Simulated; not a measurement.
`C[SiH2]C(C)F` + H₂S → `C[SiH2]C(F)S` + CH₄ at 600 K and 1 bar (substitution at a C–C bond).

Isolated molecules relaxed with PBE0-D4/def2-TZVP; ΔE leaves out vibrations. CCSD(T)/CBS is the MP2 limit (def2-TZVPP, def2-QZVPP) plus CCSD(T) − MP2 in def2-TZVPP, frozen cores. This one scheme is used for every species. Each species was taken in one conformer, which may not be the lowest.

```
       species  CCSD(T)/CBS energy (Eh)  H − E (kJ/mol)  S (J/(mol·K))
`C[SiH2]C(C)F`               -508.44961           363.7          465.0
           H₂S               -398.97279            60.8          230.9
`C[SiH2]C(F)S`               -866.96013           287.6          466.5
           CH₄                -40.46206           140.4          215.7
```

H − E and S are ideal-gas, rigid-rotor, harmonic terms from PBE0-D4/def2-TZVP, for one conformer and one mirror image of each species. 1 Eh = 2625.50 kJ/mol, R = 8.31446 J/(mol·K).

Problem. By hand: ΔE, ΔH, ΔS and ΔG.

Solution. ΔE = (-866.96013) + (-40.46206) − (-508.44961) − (-398.97279) = 0.00021 Eh = 0.6 kJ/mol. Δ(H − E) = 287.6 + 140.4 − 363.7 − 60.8 = 3.5, so ΔH = 4.1 kJ/mol. ΔS = 466.5 + 215.7 − 465.0 − 230.9 = -13.7 J/(mol·K). ΔG = 4.1 − 600 × (-13.7)/1000 = 12.3 kJ/mol.

Problem. By hand: the equilibrium constant, and the temperature at which ΔG would vanish if ΔH and ΔS stayed fixed.

Solution. log₁₀ K = −ΔG/(RT ln 10) = -1.1. ΔH and −TΔS have one sign here, so there is no such temperature. One of them is within its doubt of zero, so this could turn.

TΔS isn't small against ΔH here. A doubt of 5 kJ/mol in ΔE shifts log₁₀ K by 0.4 here. Other conformers and mirror images would add mixing entropy, several J/(mol·K) or more a flexible species. Modes under 60 cm⁻¹, often nearly free rotors, make the harmonic entropy too high. These are equilibria of isolated gas molecules and say nothing of rates. Largest T1 diagnostic: 0.012 (customary marks: 0.02 for closed shells, 0.045 for open ones).

Wall times of runs on species here (3 to 14 atoms): PBE0-D4/def2-TZVPP single point (4 runs), 0.25 to 3.5 s each on 2 to 4 threads; PBE0-D4/def2-TZVP relaxation (4 runs), 0.6 to 27 s each on 2 to 4 threads; MP2/def2-QZVPP single point (2 runs), 17 to 30 s each on 4 threads; PBE0-D4/def2-TZVP vibrational analysis (4 runs), 1.7 s to 3.7 min each on 2 to 4 threads. They ran on Arm Neoverse V2 or Intel Xeon Platinum 8559C (where recorded). Some hosts were shared with other jobs. The program was a development build.
